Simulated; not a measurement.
The rhodium ion Rh38+, 7 electrons, occupied as 1s1 2s2 2p4 (not the ground configuration).

Method: scalar-relativistic Kohn-Sham, PBE, spin-polarised, spherical densities, finite nucleus; open shells are filled with parallel spins first (spin-orbit coupling, left out, can overturn this in heavy ions); Fermi nuclear charge, rms radius 4.4945 fm; computed with a radial shooting solver on a logarithmic mesh with Libxc functionals.

Energy parts (hartree):
total: -2427.51573
kinetic: 2527.58784
electron-nucleus: -5116.84924
Hartree: 209.41369
exchange-correlation: -47.66803

Orbitals (lengths in bohr, moments of r in powers of bohr; <r^-3> diverges for s and p1/2):
| orbital | occ. | eigenvalue (hartree) | <r^-3> | <r> | <r^2> |
|---|---|---|---|---|---|
| 1s up | 1 | -970.6559 | - | 0.03229 | 0.001406 |
| 1s down | 0 | -961.2105 | - | 0.03241 | 0.001417 |
| 2s up | 1 | -217.2309 | - | 0.1345 | 0.02122 |
| 2s down | 1 | -215.5617 | - | 0.1351 | 0.02142 |
| 2p up | 3 | -207.6317 | 3769 | 0.1155 | 0.01616 |
| 2p down | 1 | -205.7143 | 3687 | 0.1163 | 0.01638 |

The highest occupied level is 2p down at -5597.8 eV. The configuration is held as typed, so some empty levels lie below it. Summed over all electrons, <r^2> = 0.1089 bohr^2, which gives a Langevin (diamagnetic) susceptibility term of -0.0863 x 10^-6 cm^3/mol.

The calculation behind this took 0.1 s on one thread (processor not recorded).
